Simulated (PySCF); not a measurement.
The aim was a calculation of CH$_{4}$N (SMILES [CH2]N), doublet, geometry from GFN2-xTB with CCSD/6-31G (PySCF).

PySCF was given this input:
```python
from pyscf import gto, scf, cc

mol = gto.M(
    atom='''
C     0.11969841    0.72071728   -0.00763830
N    -0.08484190   -0.65766184    0.00683957
H    -0.51938453   -1.00090422    0.85240262
H    -0.52837018   -1.01721263   -0.82720202
H     0.46666690    1.15768540    0.90941225
H     0.17026225    0.78357379   -0.14699157
''',
    basis='6-31g',
    charge=0,
    spin=1,
    verbose=4,
)

mf = scf.UHF(mol)
mf.kernel()

mycc = cc.CCSD(mf)
mycc.kernel()
print('E(CCSD) = %.10f' % mycc.e_tot)
```

It wrote (shortened):

```
PySCF version 2.14.0

[INPUT] verbose = 4
[INPUT] num. atoms = 6
[INPUT] num. electrons = 17
[INPUT] charge = 0
[INPUT] spin (= nelec alpha-beta = 2S) = 1
[INPUT] symmetry False subgroup None
[INPUT] Mole.unit = angstrom
[INPUT] Symbol           X                Y                Z      unit          X                Y                Z       unit  Magmom
[INPUT]  1 C      0.119698410000   0.720717280000  -0.007638300000 AA    0.226197212446   1.361958272441  -0.014434295057 Bohr   0.0
[INPUT]  2 N     -0.084841900000  -0.657661840000   0.006839570000 AA   -0.160327954888  -1.242800760178   0.012924914110 Bohr   0.0
[INPUT]  3 H     -0.519384530000  -1.000904220000   0.852402620000 AA   -0.981494515036  -1.891434852721   1.610807499662 Bohr   0.0
[INPUT]  4 H     -0.528370180000  -1.017212630000  -0.827202020000 AA   -0.998474932587  -1.922253281149  -1.563185267487 Bohr   0.0
[INPUT]  5 H      0.466666900000   1.157685400000   0.909412250000 AA    0.881872632400   2.187708344408   1.718540086824 Bohr   0.0
[INPUT]  6 H      0.170262250000   0.783573790000  -0.146991570000 AA    0.321749021852   1.480739861487  -0.277773809920 Bohr   0.0

nuclear repulsion = 55.0435143211279
number of shells = 18
number of NR pGTOs = 60
number of NR cGTOs = 26
basis = 6-31g
ecp = {}

******** <class 'pyscf.scf.uhf.UHF'> ********
method = UHF
initial guess = minao
damping factor = 0
level_shift factor = 0
DIIS = <class 'pyscf.scf.diis.CDIIS'>
diis_start_cycle = 1
diis_space = 8
diis_damp = 0
SCF conv_tol = 1e-09
SCF conv_tol_grad = None
SCF max_cycles = 50
direct_scf = True
direct_scf_tol = 1e-13
number electrons alpha = 9  beta = 8
Set gradient conv threshold to 3.16228e-05
init E= -86.6969561497984

cycle= 1 E= -84.227483962851  delta_E= 2.47  |g|= 0.399  |ddm|= 7.03
cycle= 2 E= -84.3009685278985  delta_E= -0.0735  |g|= 0.251  |ddm|= 1.53
cycle= 3 E= -84.3304050579258  delta_E= -0.0294  |g|= 0.0495  |ddm|= 1.06
cycle= 4 E= -84.3358418236189  delta_E= -0.00544  |g|= 0.0329  |ddm|= 0.413
cycle= 5 E= -84.338403296691  delta_E= -0.00256  |g|= 0.0193  |ddm|= 0.312
cycle= 6 E= -84.3396929261374  delta_E= -0.00129  |g|= 0.00774  |ddm|= 0.297
cycle= 7 E= -84.3398517475171  delta_E= -0.000159  |g|= 0.00278  |ddm|= 0.0712
cycle= 8 E= -84.3398689142694  delta_E= -1.72e-05  |g|= 0.00114  |ddm|= 0.0396
cycle= 9 E= -84.3398711372159  delta_E= -2.22e-06  |g|= 0.000511  |ddm|= 0.0145
cycle= 10 E= -84.3398716066247  delta_E= -4.69e-07  |g|= 0.000141  |ddm|= 0.006
cycle= 11 E= -84.3398716426823  delta_E= -3.61e-08  |g|= 3.67e-05  |ddm|= 0.00166
cycle= 12 E= -84.3398716462638  delta_E= -3.58e-09  |g|= 1.44e-05  |ddm|= 0.000731
cycle= 13 E= -84.3398716469019  delta_E= -6.38e-10  |g|= 4.59e-06  |ddm|= 0.000227
Extra cycle  E= -84.3398716469379  delta_E= -3.6e-11  |g|= 2.97e-06  |ddm|= 7.23e-05
converged SCF energy = -84.3398716469379  <S^2> = 0.76124989  2S+1 = 2.0112184

******** <class 'pyscf.cc.uccsd.UCCSD'> ********
CC2 = 0
CCSD nocc = (np.int64(9), np.int64(8)), nmo = (26, 26)
max_cycle = 50
direct = 0
conv_tol = 1e-07
conv_tol_normt = 1e-06
diis_space = 6
diis_start_cycle = 0
diis_start_energy_diff = 1e+09
Init t2, MP2 energy = -0.187247064289879
Init E_corr(UCCSD) = -0.187247064299744
cycle = 1  E_corr(UCCSD) = -0.200761748303893  dE = -0.013514684  norm(t1,t2) = 0.0634173
cycle = 2  E_corr(UCCSD) = -0.207080680978882  dE = -0.00631893267  norm(t1,t2) = 0.0282262
cycle = 3  E_corr(UCCSD) = -0.212065353456366  dE = -0.00498467248  norm(t1,t2) = 0.0176119
cycle = 4  E_corr(UCCSD) = -0.212123446397673  dE = -5.80929413e-05  norm(t1,t2) = 0.00562499
cycle = 5  E_corr(UCCSD) = -0.212067603553893  dE = 5.58428438e-05  norm(t1,t2) = 0.00219932
cycle = 6  E_corr(UCCSD) = -0.212073080053895  dE = -5.4765e-06  norm(t1,t2) = 0.000587627
cycle = 7  E_corr(UCCSD) = -0.21206740170448  dE = 5.67834942e-06  norm(t1,t2) = 0.00019859
cycle = 8  E_corr(UCCSD) = -0.212066881983071  dE = 5.1972141e-07  norm(t1,t2) = 9.26775e-05
cycle = 9  E_corr(UCCSD) = -0.21206644034031  dE = 4.4164276e-07  norm(t1,t2) = 3.82145e-05
cycle = 10  E_corr(UCCSD) = -0.21206586519815  dE = 5.75142161e-07  norm(t1,t2) = 1.67382e-05
cycle = 11  E_corr(UCCSD) = -0.212065461964814  dE = 4.03233336e-07  norm(t1,t2) = 6.69598e-06
cycle = 12  E_corr(UCCSD) = -0.212065358715546  dE = 1.03249268e-07  norm(t1,t2) = 3.02666e-06
cycle = 13  E_corr(UCCSD) = -0.212065408848893  dE = -5.01333471e-08  norm(t1,t2) = 1.27324e-06
cycle = 14  E_corr(UCCSD) = -0.212065471616314  dE = -6.2767421e-08  norm(t1,t2) = 5.79731e-07
UCCSD converged
E(UCCSD) = -84.55193711855418  E_corr = -0.2120654716163136
E(CCSD) = -84.5519371186
```

Task: Find the mistake and give the fix.

Result: Atom 6 was placed far too close to atom 1. The run ends without an error, but with the wrong result: -84.55194 Eh against -94.76048 Eh for the correct input (10.21 Eh). Signs: nuclear repulsion 55.04 Eh in place of 37.26 Eh. Mend: move it back to a bonding distance.
```diff
     atom='''
-C     0.11969841    0.72071728   -0.00763830
-N    -0.08484190   -0.65766184    0.00683957
-H    -0.51938453   -1.00090422    0.85240262
-H    -0.52837018   -1.01721263   -0.82720202
-H     0.46666690    1.15768540    0.90941225
-H     0.17026225    0.78357379   -0.14699157
+C     0.119698    0.720717   -0.007638
+N    -0.084842   -0.657662    0.006840
+H    -0.519385   -1.000904    0.852403
+H    -0.528370   -1.017213   -0.827202
+H     0.466667    1.157685    0.909412
+H     0.456791    1.139761   -0.936660
 ''',
```
